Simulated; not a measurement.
Reactions of C3H8Cl3GeN (`CC[N](C)[Ge]([Cl])([Cl])[Cl]`).

Calculated with an electronic-structure code (gas phase, PBE0-D4/def2-TZVP geometries, no zero-point term in ΔE). CCSD(T)/CBS is the MP2 limit (def2-TZVPP, def2-QZVPP) plus CCSD(T) − MP2 in def2-TZVPP, frozen cores. This one scheme is used for every species. Functionals use def2-TZVPP. def2 core potentials past Kr. For Br, Ge, In, Se outer-core shells are correlated without core-valence functions, which leaves a few kJ/mol of doubt a bond. Scalar relativity is left out up to krypton. Each species was taken in one conformer, which may not be the lowest.

```json
{"reaction": "`CC[N](C)[Ge]([Cl])([Cl])[Cl]` + `CC(C)N` → `CC(C)[NH][Ge]([Cl])([Cl])[Cl]` + ethylmethylamine", "ωB97X-V (kJ/mol)": "-3", "B2PLYP (kJ/mol)": "-4", "CCSD(T)/CBS(def2) (kJ/mol)": "0"}
{"reaction": "`CC[N](C)[Ge]([Cl])([Cl])[Cl]` + `N#[C][AlH2]` → `N#[C][Ge]([Cl])([Cl])[Cl]` + `CC[N](C)[AlH2]`", "ωB97X-V (kJ/mol)": "10", "B2PLYP (kJ/mol)": "4", "CCSD(T)/CBS(def2) (kJ/mol)": "13"}
{"reaction": "`CC[N](C)[Ge]([Cl])([Cl])[Cl]` + `[Cl][InH2]` → `[Cl][GeH]([Cl])[Cl]` + `CC[N](C)[InH][Cl]`", "ωB97X-V (kJ/mol)": "16", "B2PLYP (kJ/mol)": "7", "CCSD(T)/CBS(def2) (kJ/mol)": "5"}
{"reaction": "`CC[N](C)[Ge]([Cl])([Cl])[Cl]` + `BBr` → `[Cl][Ge]([Cl])([Cl])[Br]` + `BN(C)CC`", "ωB97X-V (kJ/mol)": "-112", "B2PLYP (kJ/mol)": "-118", "CCSD(T)/CBS(def2) (kJ/mol)": "-108"}
{"reaction": "`CC[N](C)[Ge]([Cl])([Cl])[Cl]` + `CNC(C)C` → `CC(C)[NH][Ge]([Cl])([Cl])[Cl]` + `CCN(C)C`", "ωB97X-V (kJ/mol)": "-15", "B2PLYP (kJ/mol)": "-15", "CCSD(T)/CBS(def2) (kJ/mol)": "-14"}
{"reaction": "`CC[N](C)[Ge]([Cl])([Cl])[Cl]` + `[AlH2][SeH]` → `[Cl][Ge]([Cl])([Cl])[SeH]` + `CC[N](C)[AlH2]`", "ωB97X-V (kJ/mol)": "4", "B2PLYP (kJ/mol)": "-2", "CCSD(T)/CBS(def2) (kJ/mol)": "8"}
```

Largest T1 diagnostic: 0.015, for `CC[N](C)[InH][Cl]`.

Wall times of runs on species here (4 to 16 atoms): PBE0-D4/def2-TZVPP single point (17 runs), 0.8 to 12 s each on 2 to 5 threads, plus one NVIDIA H100 GPU for 3 of the runs; PBE0-D4/def2-TZVP vibrational analysis (16 runs), 5.5 s to 17 min each on 2 to 5 threads, plus one NVIDIA H100 GPU for 3 of the runs. They ran on various AMD EPYC, Arm Neoverse and Intel Xeon processors (where recorded). Some hosts and some GPUs were shared with other jobs. The program was a development build.
